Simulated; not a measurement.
Results of a calculation; reference values are marked as such.
U+, configuration [Rn] 5f2 6d1 7s2 (not the ground configuration). Code: a radial shooting solver on a logarithmic mesh with Libxc functionals. Model: scalar-relativistic Kohn-Sham, BLYP, spin-unpolarised, spherical densities, finite nucleus; Fermi nuclear charge, rms radius 5.8571 fm.

Local quantities along the radius. ELF = 1/(1 + alpha^2) is the electron localisation function; alpha = (tau - tau_W)/tau_unif compares the Pauli kinetic energy density with that of the uniform gas. tau is taken from the large components.

r (bohr),ELF,alpha
0.0005463,1.000,0.01716
0.0006411,1.000,0.01793
0.0007464,1.000,0.01882
0.0008759,1.000,0.01994
0.001028,1.000,0.02132
0.001206,0.999,0.02301
0.001404,0.999,0.02500
0.001648,0.999,0.02762
0.001934,0.999,0.03095
0.002269,0.999,0.03526
0.002642,0.998,0.04060
0.0031,0.998,0.04808
0.003638,0.997,0.05834
0.004235,0.995,0.07190
0.00497,0.992,0.09229
0.005833,0.985,0.1226
0.006845,0.972,0.1687
0.007968,0.947,0.2366
0.009351,0.892,0.3486
0.01097,0.784,0.5243
0.01288,0.620,0.7824
0.01499,0.460,1.084
0.01759,0.354,1.350
0.02065,0.341,1.390
0.02423,0.418,1.180
0.0282,0.549,0.9070
0.0331,0.677,0.6913
0.03884,0.740,0.5922
0.04522,0.728,0.6116
0.05306,0.625,0.7752
0.06227,0.455,1.094
0.07307,0.353,1.355
0.08507,0.399,1.228
0.09983,0.562,0.8837
0.1172,0.689,0.6719
0.1375,0.687,0.6750
0.16,0.534,0.9342
0.1878,0.330,1.425
0.2204,0.346,1.373
0.2566,0.552,0.9005
0.3011,0.703,0.6501
0.3534,0.693,0.6654
0.4147,0.529,0.9433
0.4827,0.339,1.395
0.5665,0.357,1.341
0.6648,0.565,0.8776
0.7801,0.646,0.7403
0.9082,0.551,0.9023
1.066,0.402,1.218
1.251,0.381,1.273
1.468,0.495,1.010
1.709,0.570,0.8677
2.005,0.501,0.9981
2.353,0.337,1.402
2.739,0.249,1.738
3.215,0.289,1.570
3.772,0.437,1.135
4.427,0.570,0.8679
5.154,0.581,0.8495
6.048,0.436,1.137
7.097,0.184,2.104
8.329,0.034,5.308
9.696,0.003,17.13

On this mesh the ELF has minima near r = 0.021, 0.073, 0.19, 0.48, 1.3, 2.7 bohr, which separate the shells, and maxima near 0.039 (0.74), 0.12 (0.69), 0.30 (0.70), 0.78 (0.65), 1.7 (0.57), 5.2 (0.58).

Self-consistent cycle (total energy in hartree, residual of the potential): 1: -27956.99185, 1e+01; 2: -27962.34875, 7e+00; 3: -27962.65250, 1e+00; 4: -27962.32810, 9e-02; 5: -27962.33991, 8e-02; 6: -27962.34113, 2e-02; 7: -27962.34289, 2e-03; 8: -27962.34291, 4e-04; 9: -27962.34291, 1e-04; 10: -27962.34291, 2e-05; 11: -27962.34291, 2e-06; 12: -27962.34291, 1e-07; 13: -27962.34291, 4e-08; 14: -27962.34291, 1e-08.

The run behind this took 0.17 s of wall time on one thread of Arm Neoverse V2. The host was shared with other jobs.
